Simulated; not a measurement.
Ideal-gas functions of CH3GeNS, SMILES `N#[C][GeH2][SH]` at 600 K and 1 bar, from a frequency run at PBE0-D4/def2-TZVP.

Molar mass 133.72 g/mol, point group C1 (symmetry number 1), electronic degeneracy 1, moments of inertia 73.42, 229.278, 293.161 u Å². Harmonic wavenumbers (cm⁻¹, unscaled): 99, 158, 247, 334, 420, 469, 483, 668, 750, 808, 853, 2192, 2213, 2330, 2713.

Use S(trans) = R[1.5 ln M + 2.5 ln T − 1.1517]; rotational temperatures θ = 24.2544 K / I; S(rot) = R[ln(√π/σ · √(T³/θAθBθC)) + 1.5]; for each mode x = 1.438777 ν̃/T, S = R[x/(eˣ − 1) − ln(1 − e⁻ˣ)] and H = RT x/(eˣ − 1); 1 cm⁻¹ = 0.0119627 kJ/mol; R = 8.31446 J/(mol·K).

Problem. By hand: the entropy, in J/(mol·K).

Solution. Translation 184.5. Rotation: θ = 0.3304, 0.1058, 0.0827 K, giving 121.3. Vibration, mode by mode: 20.29, 16.43, 12.79, 10.38, 8.60, 7.76, 7.54, 5.23, 4.47, 4.00, 3.68, 0.27, 0.26, 0.21, 0.09, in all 102.0. Electronic 0.0. Sum 407.8 J/(mol·K).

Problem. By hand: H − E and G − E in kJ/mol, counted from the electronic energy.

Solution. Zero-point energy ½ × 14737 × 0.0119627 = 88.1; thermal vibration 31.0; translation, rotation and pV give 4 RT = 20.0. H − E = 139.1 kJ/mol, and G − E = 139.1 − 600 × 407.8/1000 = -105.6 kJ/mol.

Vibration gives 25 % of the entropy, 20.3 J/(mol·K) of it from the mode under 150 cm⁻¹: soft modes count most, and the harmonic formula is weakest for them. The sum counts one conformer and one mirror image; others add a mixing term.

Wall times of runs on this molecule (7 atoms): PBE0-D4/def2-TZVP relaxation, 15 s; PBE0-D4/def2-TZVP vibrational analysis, 61 s. They ran on 2 threads of Intel Xeon 6975P-C. The hosts were shared with other jobs. The program was a development build.
